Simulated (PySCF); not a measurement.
## Spectroscopy problems

[PySCF 2.14.0 with density-fitted response routines: geometry: GFN2-xTB; NMR shieldings at PBE0/pcSseg-1/GIAO; isolated molecule; one computed conformer; non-relativistic Hamiltonian; fast rotation and ring inversion assumed for equivalent nuclei]

Shifts are taken against calculated references (same method and geometry level): $^{1}$H, $^{13}$C against TMS. Splittings of carbon signals by F and P are missing where no couplings were computed. Where no couplings were computed, multiplicities follow the n + 1 count of equivalent neighbours, and m marks all less simple cases (inequivalent or close neighbours, rings, F or P nearby). Shifts are as computed. Against solution values, carbons near 30 ppm lie about +3 ppm off and those near 130 ppm about +5 ppm. Of 1211 compounds with measured shifts, 218 miss one by over three times the rms of a fit or turn the order of signals round; such compounds aren't used in these exercises.

(1) C₆H₁₀NP. $^{1}$H NMR (500 MHz, computed): δ 7.88 (m, 1H), 7.11 (m, 1H), 4.00 (q, 2H), 2.61 (m, 3H), 1.39 (t, 3H). $^{13}$C{$^{1}$H} NMR (computed): δ 159.1 (CH), 152.9 (C), 131.1 (CH), 50.3 (CH2), 21.5 (CH3), 18.1 (CH3). What is it?

(2) C₇H₉OP. $^{1}$H NMR (600 MHz, computed): δ 8.88 (m, 1H), 7.67 (m, 1H), 7.57 (m, 1H), 4.15 (s, 3H), 2.61 (s, 3H). $^{13}$C{$^{1}$H} NMR (computed): δ 205.2 (C), 161.0 (CH), 147.2 (C), 133.7 (CH), 128.1 (CH), 59.6 (CH3), 26.3 (CH3). What is it?

Results:

(1) SMILES CCn1cpc(C)c1. 6 carbon signals for 6 carbons: no two carbons are equivalent. Carbon types of the structure: 1 × C, 2 × CH, 1 × CH2, 2 × CH3, which accounts for all hydrogens. δC 159.1, 131.1: aromatic CH next to a ring nitrogen. δC 152.9: substituted aromatic carbon. δC 50.3: sp3 CH2 bonded to N; the inductive effect lowers its shielding. δC 18.1: methyl carbon on an aromatic ring; aliphatic region, no heteroatom directly attached.

The shifts were computed for this structure.

(2) `InChI=1S/C7H9OP/c1-6-3-4-9-7(5-6)8-2/h3-5H,1-2H3`. 7 carbon signals for 7 carbons: no two carbons are equivalent. Carbon types of the structure: 2 × C, 3 × CH, 2 × CH3, which accounts for all hydrogens. δC 205.2: aromatic carbon bearing oxygen; the electronegative substituent deshields the carbon that carries it. δC 161.0, 133.7, 128.1: aromatic CH. δC 147.2: substituted aromatic carbon. δH 8.88, 7.67, 7.57: hydrogen on an aromatic CH; the ring current deshields protons in the ring plane.

The data come from this structure; uniqueness wasn't tested.

Of two timed runs behind this (PBE0/pcSseg-1 NMR shielding; inputs of 18 atoms), the shorter took 89 s of wall time and the longer 2 min, on one thread (processor not recorded).
